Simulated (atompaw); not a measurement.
# Pseudopotential generation for Bk (Z = 97): PAW (atompaw), PBEsol, scalar-relativistic.

Bk (Z = 97), PAW, made with atompaw 4.2.0.5 (PBEsol, scalar-relativistic). Core [Xe] 4f14 5d10, reference 5f9 6s2 6p6 6d0 7s1.75 7p0.25. Waves: 6s (bound): rc 1.95 bohr; 7s (bound): rc 2.05 bohr; 6p (bound): rc 2.80 bohr; 7p (bound): rc 3.00 bohr; 6d (bound, empty): rc 3.00 bohr; 6d channel at 1.05 Ry: rc 3.00 bohr; 5f (bound): rc 1.60 bohr; 5f channel at 2 Ry: rc 1.60 bohr. Local part: troulliermartins scheme with l = 4 at 0 Ry, radius 2.75 bohr. Core correction: smooth core density matched at 1.95 bohr. Augmentation charge: sinc compensation charge, radius 3.00 bohr; PAW radius 3.00 bohr; waves and projectors: custom rrkj vanderbiltortho.

All-electron outer shells of the reference configuration (PBEsol, scalar-relativistic, ld1.x):

```json
{"shell": "5p", "level (eV)": "-252.72", "outermost node (bohr)": "0.37", "outermost maximum (bohr)": "0.64"}
{"shell": "5d", "level (eV)": "-121.79", "outermost node (bohr)": "0.39", "outermost maximum (bohr)": "0.71"}
{"shell": "6s", "level (eV)": "-55.01", "outermost node (bohr)": "0.70", "outermost maximum (bohr)": "1.21"}
{"shell": "6p", "level (eV)": "-24.25", "outermost node (bohr)": "0.80", "outermost maximum (bohr)": "1.47"}
{"shell": "7s", "level (eV)": "-4.26", "outermost node (bohr)": "1.59", "outermost maximum (bohr)": "3.32"}
{"shell": "5f", "level (eV)": "-4.06", "outermost node (bohr)": "0.39", "outermost maximum (bohr)": "0.89"}
{"shell": "6d", "level (eV)": "-1.25", "outermost node (bohr)": "0.96", "outermost maximum (bohr)": "2.40"}
{"shell": "7p", "level (eV)": "-1.09", "outermost node (bohr)": "2.08", "outermost maximum (bohr)": "5.02"}
```

(1) Does this generation succeed?

## Answers

(1) No. atompaw 4.2.0.5 stopped with "atompaw: The overlap operator has at least one negative eigenvalue!": the overlap operator built from these waves and projectors is not positive definite.

The atompaw run behind this lasted 14 s of wall time on one thread (processor not recorded).
